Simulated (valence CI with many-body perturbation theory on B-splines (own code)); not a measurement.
# E1 line list for Es LXXXIV

Method: configuration interaction combined with many-body perturbation theory (CI+MBPT): six valence electrons over a frozen Dirac-Fock core [Ne], radial functions for each j: 9 s, 9 p, 8 d, 6 f, 3 g, 1 h, with the one-electron correlation potential Σ1 (screened to all orders), the two-electron term Σ2, the three-electron term Σ3, Breit, model QED; selected single and double excitations, second order for the rest, scaled by the run's own slope (own B-spline code, finite nucleus).

The last digits are not significant, and no measured levels were compared; by estimate large intervals hold to a few tenths of a per cent, small ones and those within an open d or f shell to about a per cent. Among the levels kept, up to 1400 cm⁻¹ of a level comes from second order outside the variational space, and about a tenth of that is noise between levels of different J, which matters for small intervals.

Lines 151 to 200 of 204 in falling wavelength, among levels below 162.86 Ry, chosen from the strongest by gf and those to the six lowest levels. Wavelengths and rates use the calculated energies. Electric multipoles are in the length gauge with retardation, E1 and E2 with the static RPA response of the core. Weak lines are less certain than strong ones. Lines between different terms over intervals too small for the method are left out, as are lines whose strength nearly cancels. The highest levels of a list are the least certain.

Levels are named by their leading jj configuration (3d3/2^4 stands for four electrons in 3d with j = 3/2), which in mixed levels can hold well under half, so a name can repeat and another be missing. Letters in brackets count levels of one name in rising energy.

| λ vac (Å) | Upper | Lower | A (s⁻¹) | log gf | Branch % |
| --- | --- | --- | --- | --- | --- |
| 7.027 | (3s 3p1/2^2 3p3/2^2 3d3/2) J=1 [a] | (3s^2 3p1/2^2 3p3/2 3d3/2) J=1 | 2.27e+12 | -1.30 | 39.9 |
| 6.995 | (3s 3p1/2^2 3p3/2^2 3d3/2) J=2 [a] | (3s^2 3p1/2^2 3p3/2 3d3/2) J=2 | 1.34e+12 | -1.31 | 32.3 |
| 6.990 | (3s 3p1/2^2 3p3/2^2 3d3/2) J=3 [a] | (3s^2 3p1/2^2 3p3/2 3d3/2) J=3 | 3.62e+11 | -1.73 | 5.7 |
| 6.974 | (3s 3p1/2^2 3p3/2^2 3d3/2) J=1 [a] | (3s^2 3p1/2^2 3p3/2 3d3/2) J=2 | 9.68e+10 | -2.67 | 1.7 |
| 6.966 | (3s 3p1/2^2 3p3/2^2 3d3/2) J=4 | (3s^2 3p1/2^2 3p3/2 3d3/2) J=3 | 6.48e+12 | -0.37 | 96.9 |
| 6.955 | (3s^2 3p1/2 3p3/2^2 3d3/2) J=1 [a] | (3s^2 3p1/2^2 3p3/2^2) J=0 | 1.56e+12 | -1.47 | 33.5 |
| 6.939 | (3s 3p1/2^2 3p3/2^2 3d3/2) J=3 [a] | (3s^2 3p1/2^2 3p3/2 3d3/2) J=2 | 5.77e+12 | -0.53 | 91.7 |
| 6.911 | (3s 3p1/2^2 3p3/2^3) J=2 | (3s^2 3p1/2^2 3p3/2^2) J=2 | 1.03e+13 | -0.44 | 99.3 |
| 6.895 | (3s 3p1/2^2 3p3/2^2 3d3/2) J=1 [b] | (3s^2 3p1/2^2 3p3/2 3d3/2) J=0 | 1.58e+11 | -2.47 | 1.6 |
| 6.893 | (3s 3p1/2^2 3p3/2^2 3d3/2) J=1 [b] | (3s^2 3p1/2^2 3p3/2 3d3/2) J=1 | 3.70e+11 | -2.10 | 3.8 |
| 6.871 | (3s^2 3p1/2 3p3/2 3d3/2^2) J=2 | (3s^2 3p1/2^2 3p3/2 3d3/2) J=1 | 1.12e+12 | -1.40 | 28.4 |
| 6.869 | (3s^2 3p1/2 3p3/2 3d3/2^2) J=2 | (3s^2 3p1/2^2 3p3/2 3d3/2) J=3 | 1.95e+11 | -2.16 | 5.0 |
| 6.864 | (3s^2 3p1/2 3p3/2^2 3d3/2) J=1 [b] | (3s^2 3p1/2^2 3p3/2^2) J=0 | 3.05e+12 | -1.19 | 41.0 |
| 6.844 | (3s^2 3p1/2 3p3/2^2 3d3/2) J=1 [a] | (3s^2 3p1/2^2 3p3/2^2) J=2 | 3.04e+12 | -1.19 | 65.2 |
| 6.842 | (3s 3p1/2^2 3p3/2^2 3d3/2) J=1 [b] | (3s^2 3p1/2^2 3p3/2 3d3/2) J=2 | 8.96e+12 | -0.72 | 93.0 |
| 6.833 | (3s^2 3p1/2 3p3/2 3d3/2^2) J=1 | (3s^2 3p1/2^2 3p3/2 3d3/2) J=0 | 1.32e+12 | -1.56 | 30.8 |
| 6.831 | (3s^2 3p1/2 3p3/2 3d3/2^2) J=1 | (3s^2 3p1/2^2 3p3/2 3d3/2) J=1 | 6.76e+11 | -1.85 | 15.7 |
| 6.830 | (3s 3p1/2^2 3p3/2^2 3d3/2) J=0 | (3s^2 3p1/2^2 3p3/2 3d3/2) J=1 | 1.05e+13 | -1.13 | 97.7 |
| 6.822 | (3s 3p1/2^2 3p3/2^2 3d3/2) J=3 [b] | (3s^2 3p1/2^2 3p3/2 3d3/2) J=3 | 7.65e+12 | -0.43 | 63.8 |
| 6.820 | (3s^2 3p1/2 3p3/2 3d3/2^2) J=2 | (3s^2 3p1/2^2 3p3/2 3d3/2) J=2 | 2.51e+12 | -1.06 | 63.9 |
| 6.795 | (3s^2 3p1/2 3p3/2^2 3d3/2) J=2 [a] | (3s^2 3p1/2^2 3p3/2^2) J=2 | 2.20e+10 | -3.12 | 34.3 |
| 6.788 | (3s 3p1/2^2 3p3/2^2 3d3/2) J=2 [b] | (3s^2 3p1/2^2 3p3/2 3d3/2) J=1 | 5.11e+11 | -1.75 | 4.4 |
| 6.786 | (3s 3p1/2^2 3p3/2^2 3d3/2) J=2 [b] | (3s^2 3p1/2^2 3p3/2 3d3/2) J=3 | 1.07e+13 | -0.43 | 92.5 |
| 6.781 | (3s^2 3p1/2 3p3/2 3d3/2^2) J=1 | (3s^2 3p1/2^2 3p3/2 3d3/2) J=2 | 2.17e+12 | -1.35 | 50.4 |
| 6.774 | (3s 3p1/2^2 3p3/2^2 3d3/2) J=3 [b] | (3s^2 3p1/2^2 3p3/2 3d3/2) J=2 | 4.17e+12 | -0.70 | 34.7 |
| 6.757 | (3s^2 3p1/2 3p3/2^2 3d3/2) J=3 [a] | (3s^2 3p1/2^2 3p3/2^2) J=2 | 6.10e+11 | -1.53 | 94.6 |
| 6.755 | (3s^2 3p1/2 3p3/2^2 3d3/2) J=1 [b] | (3s^2 3p1/2^2 3p3/2^2) J=2 | 4.27e+12 | -1.06 | 57.4 |
| 6.738 | (3s 3p1/2^2 3p3/2^2 3d3/2) J=2 [b] | (3s^2 3p1/2^2 3p3/2 3d3/2) J=2 | 1.47e+11 | -2.30 | 1.3 |
| 6.734 | (3s^2 3p1/2 3p3/2 3d3/2^2) J=3 | (3s^2 3p1/2^2 3p3/2 3d3/2) J=3 | 4.60e+12 | -0.66 | 14.0 |
| 6.729 | (3s^2 3p1/2 3p3/2 3d3/2^2) J=4 | (3s^2 3p1/2^2 3p3/2 3d3/2) J=3 | 1.33e+13 | -0.09 | 99.7 |
| 6.695 | (3s 3p1/2^2 3p3/2^2 3d3/2) J=1 [c] | (3s^2 3p1/2^2 3p3/2 3d3/2) J=0 | 2.32e+13 | -0.33 | 53.4 |
| 6.694 | (3s 3p1/2^2 3p3/2^2 3d3/2) J=1 [c] | (3s^2 3p1/2^2 3p3/2 3d3/2) J=1 | 1.91e+13 | -0.41 | 44.1 |
| 6.687 | (3s^2 3p1/2 3p3/2 3d3/2^2) J=3 | (3s^2 3p1/2^2 3p3/2 3d3/2) J=2 | 2.83e+13 | 0.12 | 85.9 |
| 6.673 | (3s 3p1/2^2 3p3/2^2 3d3/2) J=2 [c] | (3s^2 3p1/2^2 3p3/2 3d3/2) J=1 | 2.94e+13 | -0.01 | 50.0 |
| 6.671 | (3s 3p1/2^2 3p3/2^2 3d3/2) J=2 [c] | (3s^2 3p1/2^2 3p3/2 3d3/2) J=3 | 5.12e+11 | -1.77 | 0.9 |
| 6.645 | (3s 3p1/2^2 3p3/2^2 3d3/2) J=1 [c] | (3s^2 3p1/2^2 3p3/2 3d3/2) J=2 | 9.57e+11 | -1.72 | 2.2 |
| 6.644 | (3s^2 3p1/2 3p3/2^2 3d3/2) J=2 [b] | (3s^2 3p1/2^2 3p3/2^2) J=2 | 2.29e+12 | -1.12 | 98.8 |
| 6.625 | (3s 3p1/2^2 3p3/2^2 3d3/2) J=2 [c] | (3s^2 3p1/2^2 3p3/2 3d3/2) J=2 | 2.88e+13 | -0.02 | 48.9 |
| 6.581 | (3s^2 3p1/2 3p3/2^2 3d3/2) J=1 [c] | (3s^2 3p1/2^2 3p3/2^2) J=0 | 5.52e+12 | -0.97 | 10.8 |
| 6.569 | (3s^2 3p1/2 3p3/2^2 3d3/2) J=3 [b] | (3s^2 3p1/2^2 3p3/2^2) J=2 | 3.71e+13 | 0.23 | 99.9 |
| 6.516 | (3s^2 3p1/2 3p3/2^2 3d3/2) J=2 [c] | (3s^2 3p1/2^2 3p3/2^2) J=2 | 6.10e+13 | 0.29 | 100.0 |
| 6.510 | (3s^2 3p1/2 3p3/2^2 3d3/2) J=1 [d] | (3s^2 3p1/2^2 3p3/2^2) J=0 | 5.20e+13 | 0.00 | 53.3 |
| 6.481 | (3s^2 3p1/2 3p3/2^2 3d3/2) J=1 [c] | (3s^2 3p1/2^2 3p3/2^2) J=2 | 4.57e+13 | -0.06 | 89.2 |
| 6.412 | (3s^2 3p1/2 3p3/2^2 3d3/2) J=1 [d] | (3s^2 3p1/2^2 3p3/2^2) J=2 | 4.55e+13 | -0.08 | 46.7 |
| 5.828 | (3s^2 3p1/2 3p3/2^2 3d5/2) J=1 [a] | (3s^2 3p1/2^2 3p3/2^2) J=0 | 4.94e+10 | -3.12 | 7.0 |
| 5.817 | (3s^2 3p1/2 3p3/2^2 3d5/2) J=3 [a] | (3s^2 3p1/2^2 3p3/2^2) J=2 | 8.53e+09 | -3.52 | 21.6 |
| 5.749 | (3s^2 3p1/2 3p3/2^2 3d5/2) J=1 [a] | (3s^2 3p1/2^2 3p3/2^2) J=2 | 7.70e+09 | -3.94 | 1.1 |
| 5.720 | (3s^2 3p1/2 3p3/2^2 3d5/2) J=1 [b] | (3s^2 3p1/2^2 3p3/2^2) J=0 | 3.44e+10 | -3.30 | 1.1 |
| 5.686 | (3s^2 3p1/2 3p3/2^2 3d5/2) J=2 [a] | (3s^2 3p1/2^2 3p3/2^2) J=2 | 3.45e+08 | -5.08 | 0.3 |
| 5.663 | (3s^2 3p1/2 3p3/2^2 3d5/2) J=3 [b] | (3s^2 3p1/2^2 3p3/2^2) J=2 | 4.99e+07 | -5.78 | 0.2 |

The calculation behind this took 12 min of wall time on one thread of Intel Xeon at 2.3 GHz. The host was shared with other jobs.
